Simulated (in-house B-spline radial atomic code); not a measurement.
The outermost shell (largest non-relativistic mean radius) with and without relativity; Dirac values are averaged over j. Computed with a radial B-spline atomic code at the basis-set limit: non-relativistic Hartree-Fock and Dirac-Hartree-Fock, averages of the configuration (point nuclei without relativity, finite nuclei with it).

For ions that NIST doesn't list, the configuration is carried over from the isoelectronic series.

| ion | configuration | outermost shell | radius non-relativistic (bohr) | radius Dirac (bohr) | radius change (%) | level non-relativistic (eV) | level Dirac (eV) | spin-orbit splitting (eV) |
| --- | --- | --- | --- | --- | --- | --- | --- | --- |
| Cl2+ | [Ne] 3s2 3p3 | 3p | 1.6115 | 1.6105 | -0.05877 | -37.906 | -37.9 | 0.16353 |
| Cu2+ | [Ar] 3d9 | 3d | 0.90013 | 0.90423 | 0.45498 | -40.046 | -39.73 | 0.34743 |
| As2+ | [Ar] 3d10 4s2 4p1 | 4p | 2.1793 | 2.1705 | -0.40309 | -27.542 | -27.581 | 0.36705 |
| Rb2+ | [Ar] 3d10 4s2 4p5 | 4p | 1.6532 | 1.6448 | -0.50595 | -39.749 | -39.836 | 1.0361 |
| In2+ | [Kr] 4d10 5s1 | 5s | 2.5123 | 2.4198 | -3.6847 | -25.657 | -26.755 | - |
| Te2+ | [Kr] 4d10 5s2 5p2 | 5p | 2.3927 | 2.3664 | -1.0992 | -26.419 | -26.567 | 1.0462 |
| Ho2+ | [Xe] 4f11 | 5p | 1.5795 | 1.5254 | -3.4248 | -44.309 | -46.181 | 5.3424 |
| Au2+ | [Xe] 4f14 5d9 | 5d | 1.4588 | 1.4813 | 1.5371 | -34.728 | -33.502 | 1.8106 |
| Rf2+ | [Rn] 5f14 7s2 | 7s | 3.4417 | 2.9284 | -14.913 | -18.883 | -22.363 | - |
| Ts2+ | [Rn] 5f14 6d10 7s2 7p3 | 7p | 2.7152 | 2.5152 | -7.3691 | -24.488 | -26.578 | 10.8 |

Time and hardware: 20 timed runs behind this needed 0.03 to 2.4 s of wall time each (median 0.55 s), on one thread (processor not recorded).
